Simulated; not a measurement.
Polarisabilities and homonuclear dispersion coefficients (atomic units). Level of theory: scalar-relativistic Kohn-Sham, LDA (Slater exchange, Perdew-Wang correlation), spin-polarised, spherical densities, finite nucleus; open shells are filled with parallel spins first (spin-orbit coupling, left out, can overturn this in heavy ions); Fermi nuclear charge, rms radius of each element as measured or else 0.836 A^(1/3) + 0.57 fm (a radial shooting solver on a logarithmic mesh with Libxc functionals). Response by self-consistent Sternheimer equations with the Hartree and adiabatic LDA kernel, the relativistic mass of each level held fixed and spin-orbit coupling left out. For heavy and open-shell atoms this level of theory can miss by tens of per cent. "Uncoupled" leaves out the induced potential. Quadrupole and octupole values are given only where no p, d or f shell is open.

| species | configuration | alpha1 (bohr^3) | alpha1, uncoupled | alpha2 (bohr^5) | alpha3 (bohr^7) | C6 | C8 | recommended alpha1 |
|---|---|---|---|---|---|---|---|---|
| As | [Ar] 3d10 4s2 4p3 | 33.23 | 47.88 | - | - | 282.1 | - | 30 +/- 1 |
| Sn+ | [Kr] 4d10 5s2 5p1 | 25.99 | 43.76 | - | - | 199.0 | - | - |
| Th | [Rn] 6d2 7s2 | 142.9 | 197.5 | - | - | 2565 | - | 217 +/- 54 |
| F+ | [He] 2s2 2p4 | 1.889 | 2.330 | - | - | 3.536 | - | - |
| Zn+ | [Ar] 3d10 4s1 | 16.03 | 22.88 | 66.17 | 590.6 | 66.97 | 1635 | - |
| Dy3+ | [Xe] 4f9 | 5.410 | 10.50 | - | - | 28.98 | - | - |
| Bh3+ | [Rn] 5f14 6d4 | 10.63 | 16.67 | - | - | 75.20 | - | - |

Recommended values: Schwerdtfeger and Nagle, table of static dipole polarisabilities (2023 update), measured or computed.

Timing: 7 timed runs behind this took 0.23 to 1.9 s of wall time each (median 1 s), on one thread (processor not recorded).
